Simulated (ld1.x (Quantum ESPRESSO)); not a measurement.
**Building the PAW potential for oxygen (PBE, scalar-relativistic).**

The input file (ld1.x (Quantum ESPRESSO) 7.5):

```
&input
   title='O', zed=8., rel=1, dft='PBE', iswitch=3,
   config='[He] 2s2 2p4',
   nld=2, rlderiv=2.30, eminld=-4.0, emaxld=5.0, deld=0.02
 /
 &inputp
   pseudotype=3, lpaw=.true., tm=.true., lloc=-1, rcloc=1.15,
   nlcc=.true., new_core_ps=.true., rcore=0.70,
   which_augfun='PSQ', rmatch_augfun_nc=.true.,
   file_pseudopw='O.UPF', file_wfcaegen='ae.wfc', file_wfcncgen='nc.wfc', file_beta='beta', file_chi='chi', file_wfcusgen='us.wfc'
 /
4
2S  1  0   2.00   0.00  0.55  0.70  0.0
2S  1  0   0.00  -0.70  0.55  0.70  0.0
2P  2  1   4.00   0.00  1.75  2.10  0.0
2P  2  1   0.00   0.45  1.75  2.10  0.0
 &test
   configts(1)='2s2 2p4'
 /
```

Command:

```bash
ld1.x < O.in > O.out
```

Output (shortened: banner, matrices, multipoles, cross overlaps and the repeated all-electron block are left out):

```
Program LD1 v.7.5
     --------------------------- All-electron run ----------------------------

     O
     scalar relativistic calculation

     atomic number is  8.00
     dft =PBE   lsd =0 sic =0 latt =0  beta=0.20 tr2=1.0E-14
     Exchange-correlation= PBE
                           (   1   4   3   4   0   0   0)
     mesh =1095 r(mesh) =  99.04343 a.u. xmin = -7.00 dx = 0.01250
     1 Ry =  13.60569312 eV, c = 137.03599908

     n l     nl                  e(Ry)          e(Ha)          e(eV)
     1 0     1S 1( 2.00)       -37.8295       -18.9148      -514.6969
     2 0     2S 1( 2.00)        -1.7611        -0.8806       -23.9616
     2 1     2P 1( 4.00)        -0.6637        -0.3319        -9.0308

     final scf error:  9.7E-15 reached in  23 iterations

     Etot =    -150.004152 Ry,     -75.002076 Ha,   -2040.910458 eV

     Ekin =     149.791567 Ry,      74.895784 Ha,    2038.018097 eV
     Encl =    -356.113718 Ry,    -178.056859 Ha,   -4845.173959 eV
     Eh   =      72.868749 Ry,      36.434374 Ha,     991.429835 eV
     Exc  =     -16.550750 Ry,      -8.275375 Ha,    -225.184431 eV

     normalization and overlap integrals

     s(1S/1S) =  1.000000  <r> =   0.1995  <r2> =    0.0538  r(max) =   0.1298
     s(2S/2S) =  1.000000  <r> =   1.1394  <r2> =    1.5805  r(max) =   0.8677
     s(2P/2P) =  1.000000  <r> =   1.2657  <r2> =    2.1375  r(max) =   0.8151

     ------------------------ End of All-electron run ------------------------

     --------------------- Generating PAW atomic setup --------------------

      Generating local potential from pseudized AE potential:
      Matching radius rcloc =   1.1500

      Local pseudo, rcloc= 1.157 Estimated cut-off energy=    18.37 Ry

      Computing core charge for nlcc:

       r > 0.70 : true rho core
      Core charge pseudized with two Bessel functions
      Integrated core pseudo-charge :   0.20
      Wfc-us  2S rcutus= 0.702  Estimated cut-off energy=    85.70 Ry
      Wfc-us  2S rcutus= 0.702  Estimated cut-off energy=    87.13 Ry
      Wfc-us  2P rcutus= 2.108  Estimated cut-off energy=    18.25 Ry
      Wfc-us  2P rcutus= 2.108  Estimated cut-off energy=    35.16 Ry

     Required augmentation: PSQ   radius:    2.100000

     Q pseudized with Bessel functions
     Expected ecutrho=     836.8331 due to l1=  0   l2=  1

     Estimated PAW energy =  -41.157239 Ryd

     ------------------- End of pseudopotential generation -------------------

     Computing logarithmic derivative in   2.28606
     Computing logarithmic derivative in   2.28606
     Computing the partial wave expansion
     R is outside the sphere for l=    0 j= 0.00
     R is outside the sphere for l=    0 j= 0.00
     R is outside the sphere for l=    1 j= 0.00
     R is outside the sphere for l=    1 j= 0.00

     ---------------------- Testing the pseudopotential ----------------------

     O
     scalar relativistic calculation

     atomic number is  8.00   valence charge is  6.00
     dft = SLA  PW   PBX  PBC   lsd =0 sic =0 latt =0  beta=0.20 tr2=1.0E-14
     mesh =1095 r(mesh) =  99.04343 xmin = -7.00 dx = 0.01250

     n l     nl             e AE (Ry)        e PS (Ry)    De AE-PS (Ry)
     1 0     2S   1( 2.00)       -1.76114       -1.76116        0.00001
     2 1     2P   1( 4.00)       -0.66375       -0.66375        0.00000

     eps = 1.1E-17  iter =  4

     Etot =    -150.004152 Ry,     -75.002076 Ha,   -2040.910458 eV
     Etotps =   -41.157266 Ry,     -20.578633 Ha,    -559.973126 eV

     Ekin =      33.197270 Ry,      16.598635 Ha,     451.671862 eV
     Encl =     -85.159619 Ry,     -42.579809 Ha,   -1158.655639 eV
     Ehrt =      27.355832 Ry,      13.677916 Ha,     372.195055 eV
     Ecxc =     -16.550748 Ry,      -8.275374 Ha,    -225.184404 eV
     (Ecc =      -0.241558 Ry,      -0.120779 Ha,      -3.286566 eV)

     ---------------------- End of pseudopotential test ----------------------
```

Generation and configuration tests took about 0.88 s on one core of a shared server CPU.
